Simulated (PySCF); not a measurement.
Cost against size for one kind of job: GIAO PBE0/pcSseg-1 NMR shielding, non-relativistic, gas phase (PySCF); work: shieldings, ring-centre shieldings, charges and field gradients. Hardware: one thread of an Arm Neoverse V2, on a shared host. The host was shared with other jobs, so the times are rough.

```csv
species (SMILES),atoms,electrons,basis functions,SCF cycles,wall time
C=C(C)C1=CC1=C,15,50,159,14,14 s
C=C1C=C1C1CC1,15,50,159,14,15 s
C=CC[NH+]1CCC1,19,54,179,14,22 s
CC#C[SiH]1OCCO1,16,68,183,14,25 s
FC(F)(F)[C@@H]1CCOC1,16,72,188,13,25 s
C=Cc1[pH]ccc1CC,20,74,215,14,41 s
CC(C)c1ccpcc1,20,74,215,14,35 s
CCCC1=CC=C(Cl)[SiH2]1,20,84,222,14,?
C[C@@H]1CCC[N]([GeH3])N1,22,90,230,12,50 s
C/C=C\[Si@@H]1CNC[SiH2]N1,23,86,237,14,57 s
CC[C@@H](C#N)[C@@H]1CC[C@@H]1C,25,76,245,14,54 s
CC#CC1(NC(C)C)CC1,25,76,245,14,56 s
```

Q: Estimate the withheld figures.

A: `CCCC1=CC=C(Cl)[SiH2]1`: 47 s.
